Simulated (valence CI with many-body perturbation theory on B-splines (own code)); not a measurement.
## Which ion has this spectrum?

A relativistic CI+MBPT calculation for an atom or ion with 23 electrons gives these levels (cm⁻¹):

```csv
J,Parity,E,g
5/2,even,0,1.21
5/2,even,1821152,1.30
11/2,even,1936077,1.08
7/2,even,1936646,1.15
3/2,even,1969812,1.09
9/2,even,2014144,1.11
5/2,even,2068204,1.11
7/2,even,2112040,1.05
1/2,even,2138113,1.68
3/2,even,2344809,0.80
```

The energies are calculated, and their last digits are not significant.

Question: Which is it?
A. Es76+
B. Bk74+
C. Pu71+
D. Cm73+

Answer: D. Cm73+, ground level (3d3/2^4 3d5/2) J=5/2.

Timing: the run behind this took 65 s (wall time) on one thread of Arm Neoverse V2. The host was shared with other jobs.
